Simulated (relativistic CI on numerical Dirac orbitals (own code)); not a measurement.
**Radial parameters of Bh102+**

Method of calculation: Dirac-Coulomb-Breit CI, orbitals from a KLI potential per configuration, model QED, unscaled Slater integrals (own radial code, finite nucleus).

Slater integrals F^k, G^k are unscaled and averaged over j, outside the closed core 1s2; ζ comes from projecting the Hamiltonian with its Breit term on Σ l·s of the shell.

- 2s²2p: ζ(2p) = 4.7882e+07 cm⁻¹; <r>(2p) = 0.04112, <r^2>(2p) = 0.002121 (bohr units).
- 2s2p²: F^2(2p,2p) = 2.1737e+06, G^1(2s,2p) = 2.4888e+06, ζ(2p) = 4.7877e+07 cm⁻¹; <r>(2s) = 0.04268, <r^2>(2s) = 0.002228, <r>(2p) = 0.04112, <r^2>(2p) = 0.002122 (bohr units).
- 2p³: F^2(2p,2p) = 2.1723e+06, ζ(2p) = 4.7873e+07 cm⁻¹; <r>(2p) = 0.04115, <r^2>(2p) = 0.002124 (bohr units).

Averages of the first 10 configurations, taken without configuration mixing, which lowers the lowest level and can move excited configurations by several eV; other configurations of the list can lie among them:

| Configuration | Parity | States | Average energy above the lowest level (eV) |
| --- | --- | --- | --- |
| 2s²2p | odd | 6 | 5935.7 |
| 2s2p² | even | 30 | 12311.2 |
| 2p³ | odd | 20 | 18794.2 |
| 2s²3s | even | 2 | 27108.9 |
| 2s²3p | odd | 6 | 29017.4 |
| 2s²3d | even | 10 | 30314.2 |
| 2p²3s | even | 30 | 39891.6 |
| 2p²3p | odd | 90 | 41772.7 |
| 2s2p3s | odd | 24 | 33446.2 |
| 2p²3d | even | 150 | 43073.3 |

Run time: the calculation behind this took 0.41 s on one thread (processor not recorded).
